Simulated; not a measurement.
A set of 12 reactions (group exchange), with CCSD(T)/CBS values in kJ/mol:

| reaction | ΔE |
| --- | --- |
| `COB(C)Br` + `[AlH3]` → `CO[B](C)[AlH2]` + HBr | 134.2 |
| `C[SiH](S)CO` + `O[SiH2][AlH2]` → `C[SiH](S)[SiH2][AlH2]` + `OCO` | 52.2 |
| `CCCCCCCBr` + `[AlH3]` → `[AlH2][CH2]CBr` + `CCCCC` | -30.2 |
| `C=CC(F)Cl` + `O[SiH3]` → `O[SiH2]C(F)Cl` + `C=C` | -8.1 |
| `CBC(F)Cl` + `[AlH3]` → `CB[CH](F)[AlH2]` + HCl | -57.2 |
| `CNBO` + `OBS` → `CNBB(O)S` + H₂O | 123.7 |
| `BCC(C)=O` + `B[CH2][GeH3]` → `B[CH2][GeH2][CH3]` + `BCC=O` | -5.4 |
| `F[C@H]1B[C@@H]1F` + CH₄ → `C[C@H]1B[C@@H]1F` + H–F | -73.1 |
| `CC(C)C(=O)CC(=O)c1ccccc1` + `FC(F)F` → `O=C(CC(=O)C(F)(F)F)c1ccccc1` + `CCC` | 37.8 |
| `S[SiH2][TeH]` + `[CH3][In]([NH2])[NH2]` → `[CH3][In]([NH2])[SiH2][TeH]` + `NS` | 131.1 |
| `CCC(=O)CC` + `CC=O` → `CCC(=O)CC(C)=O` + CH₄ | -34.3 |
| `C=C[Si](N)(N)O` + SiH₄ → `C=C[Si](N)(O)[SiH3]` + NH₃ | 78.6 |

Program: an electronic-structure code. Geometries: PBE0-D4/def2-TZVP. ΔE: electronic, gas phase. CCSD(T)/CBS is the MP2 limit (def2-TZVPP, def2-QZVPP) plus CCSD(T) − MP2 in def2-TZVPP, frozen cores. This one scheme is used for every species. DFT in def2-TZVPP. B3LYP here is the variant with VWN-RPA as its local correlation; programs differ in this. def2 core potentials past Kr. For Br, Ge, In, Te outer-core shells are correlated without core-valence functions, which leaves a few kJ/mol of doubt a bond. Scalar relativity is left out up to krypton. One conformer a species, not always the lowest. Close contacts that the SMILES don't draw, and that count in the energies: Al···S 2.52 Å in `C[SiH](S)[SiH2][AlH2]`; Cl···B 2.39 Å in `CBC(F)Cl`.

Question: Give the mean, mean absolute and largest difference (level minus CCSD(T)/CBS, kJ/mol) for: r2SCAN-D4, B3LYP-D4, ωB97X-V, ωB97M-V, PBE, PBE0, B3LYP, MP2/def2-TZVPP, SCS-MP2/def2-TZVPP, CCSD/def2-TZVPP, CCSD(T)/def2-TZVPP, HF/def2-QZVPP, MP2/CBS(def2), CCSD/CBS(def2). (Estimate.)

Answer: the program gave:
| level | mean | mean absolute | largest |
| --- | --- | --- | --- |
| r2SCAN-D4 | -1.8 | 6.7 | 18.0 |
| B3LYP-D4 | 0.9 | 5.9 | 18.6 |
| ωB97X-V | 1.8 | 5.5 | 17.1 |
| ωB97M-V | 1.2 | 4.4 | 14.6 |
| PBE | -7.1 | 10.7 | -24.4 |
| PBE0 | -3.9 | 8.3 | -19.8 |
| B3LYP | 2.6 | 9.7 | 24.6 |
| MP2/def2-TZVPP | 2.8 | 5.2 | 10.8 |
| SCS-MP2/def2-TZVPP | 5.0 | 5.4 | 11.4 |
| CCSD/def2-TZVPP | 2.5 | 3.9 | 7.8 |
| CCSD(T)/def2-TZVPP | 0.5 | 2.6 | 4.6 |
| HF/def2-QZVPP | 15.6 | 18.0 | 47.2 |
| MP2/CBS(def2) | 2.3 | 5.4 | 12.9 |
| CCSD/CBS(def2) | 2.0 | 2.5 | 7.6 |

The largest T1 diagnostic in the set is 0.014, for `BCC=O` (customary mark 0.02).

CCSD(T)/CBS is a level of theory with its own doubt, and the functionals carry their triple-zeta basis error, so these figures describe this set and don't rank the functionals.

Wall-clock times of runs on species here (2 to 28 atoms): PBE0-D4/def2-TZVPP single point (45 runs), 0.15 to 11 s each on 2 to 11 threads, plus one NVIDIA H100 GPU for 9 of the runs; B97M-V/def2-TZVPP single point (33 runs), 0.45 to 19 s each on 2 to 11 threads, plus one NVIDIA H100 GPU for 6 of the runs; MP2/def2-QZVPP single point (32 runs), 3.9 to 47 s each on 2 to 11 threads, plus one NVIDIA H100 GPU for 9 of the runs; CCSD(T)/def2-TZVPP single point (45 runs), 0.25 s to 16 min each on 2 to 11 threads, plus one NVIDIA H100 GPU for 9 of the runs. They ran on various AMD EPYC, Arm Neoverse and Intel Xeon processors (where recorded). Some hosts and some GPUs were shared with other jobs. The program was a development build.
